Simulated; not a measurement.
Correlation energies from several functionals, in hartree. Species: Rn3+ [Hg] 6p3; Xe [Xe]; Mn+ [Ar] 3d5 4s1; Og [Rn] 5f14 6d10 7s2 7p6; Zn [Ar] 3d10 4s2. All-electron calculation, non-relativistic Kohn-Sham, PBE, spin-polarised, spherical densities, point nucleus. Program: a radial shooting solver on a logarithmic mesh with Libxc functionals. Every spin shell is full or empty, so the densities are truly spherical. Functionals are evaluated on that one density, not self-consistently.

functional     Rn3+       Xe       Mn+       Og       Zn
PW92        -8.8252  -5.1784   -1.9974  -12.886  -2.6529
Wigner      -4.4466  -2.8816   -1.1265  -6.4050  -1.5846
Chachiyo    -8.7311  -5.1111   -1.9588  -12.761  -2.6119
PBEsol      -5.8126  -3.2957   -1.1696  -8.7232  -1.6077
LYP         -4.5516  -2.7456   -1.0396  -6.5808  -1.4303
P86         -5.8388  -3.3082   -1.1490  -8.7845  -1.5954
PW91        -5.5779  -3.1476   -1.1079  -8.3903  -1.5212
AM05        -8.3304  -4.8290   -1.8327  -12.236  -2.4416
OP (B88)    -4.4639  -2.6664  -0.99918  -6.4979  -1.3753
TPSS        -5.1917  -2.9189   -1.0152  -7.8527  -1.4054
SCAN        -5.2229  -2.9061   -1.0188  -7.9069  -1.4250
r2SCAN      -5.2417  -2.9247   -1.0268  -7.9113  -1.4339
B95         -6.4842  -3.5543   -1.1975  -9.8547  -1.6757
Tao-Mo      -5.0832  -2.8186  -0.95511  -7.7220  -1.3362

Cost: 5 timed runs behind this took 0.18 to 0.4 s of wall time each (median 0.24 s), on one thread (processor not recorded).
